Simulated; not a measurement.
Initial-state core-level shifts of the mendelevium ion Md+ when its valence configuration changes from [Rn] 5f13 7s1. Method: scalar-relativistic Kohn-Sham, LDA (Slater exchange, Perdew-Wang correlation), spin-polarised, spherical densities, finite nucleus; open shells are filled with parallel spins first (spin-orbit coupling, left out, can overturn this in heavy ions); Fermi nuclear charge, rms radius 5.89 fm (estimated from 0.836 A^(1/3) + 0.57 fm); computed with a radial shooting solver on a logarithmic mesh with Libxc functionals. Shifts are changes of the shell-averaged eigenvalues in eV (positive: less bound); the change of the density at the nucleus, which sets a Mossbauer isomer shift, is in e/bohr^3, on a base of 1.489e+07.

valence                1s       2s       3s       3p  density at nucleus
5f13 6d1           +0.774   +0.820   +0.806   +0.806                -358
5f12 6d1 7s1       -5.542   -5.774   -6.085   -6.088                +216
5f13.5 7s0.5       +3.058   +3.179   +3.299   +3.301                -266
5f14               +5.863   +6.090   +6.314   +6.316                -491
5f11 7s1 7p2      -17.675  -18.289  -18.911  -18.914                +557
5f13 7s0.5 7p0.5   -0.934   -0.926   -0.919   -0.919                -180
5f12 7s1 7p1       -8.565   -8.842   -9.121   -9.123                +254
5f11 6d1 7s2      -12.780  -13.341  -14.005  -14.010                +932
5f13 7p1           -1.843   -1.825   -1.812   -1.812                -366

Time and hardware: 10 timed runs behind this took 0.31 to 0.34 s of wall time each (median 0.33 s), on one thread (processor not recorded).
